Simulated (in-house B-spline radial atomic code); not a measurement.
Configurations of Np, with energies counted from [Rn] 5f4 6d1 7s2. Level of theory: Dirac-Hartree-Fock, average of configuration, Fermi nucleus of rms radius 5.74355 fm; calculated with an all-electron radial atomic-structure program (B-spline basis). Energies include first-order Breit, QED and recoil terms.

Occupations are held fixed; configurations that lie above the ionisation limit could autoionise.

| configuration | E - E(ref) (eV) | highest orbital | its <r> (bohr) |
| --- | --- | --- | --- |
| [Rn] 5f4 7s2 7p1 | 0.90212 | 7p3/2 | 5.893 |
| [Rn] 5f4 7s2 9p1 | 3.7156 | 9p3/2 | 25.91 |
| [Rn] 5f4 7s2 8d1 | 3.7506 | 8d5/2 | 24.69 |
| [Rn] 5f4 7s2 7g1 | 4.2219 | 7g7/2 | 63.49 |
| [Rn] 5f3 6d1 6g1 7s2 | 6.5507 | 6g7/2 | 43.99 |
| [Xe] 4f14 5d10 5f5 6s2 6p5 6d1 7s2 | 23.115 | 6d5/2 | 3.337 |

Task: Order these further configurations by energy, lowest first.
A. [Rn] 5f4 5g1 7s2
B. [Rn] 5f3 6d1 7s2 7g1
C. [Rn] 5f3 6d2 7s2
D. [Xe] 4f14 5d10 5f4 6s2 6p5 6d1 7s2 7g1
E. [Rn] 5f3 6d1 7s2 7p1

Result: C (1.5951 eV), E (3.1796 eV), A (3.9554 eV), B (6.651 eV), D (28.563 eV).

Task: How far above the reference does [Xe] 4f14 5d10 5f4 6s2 6p5 6d1 6g1 7s2 lie?

Result: 28.463 eV; its least bound orbital is 6g7/2 with <r> = 43.99 bohr.

Task: How far above the reference does [Rn] 5f4 6d1 7s1 11p1 lie?

Result: 4.9774 eV; its least bound orbital is 11p3/2 with <r> = 58.45 bohr.

Run times: 14 timed runs behind this took 1.9 to 12 s of wall time each (median 7.4 s), on one thread (processor not recorded).
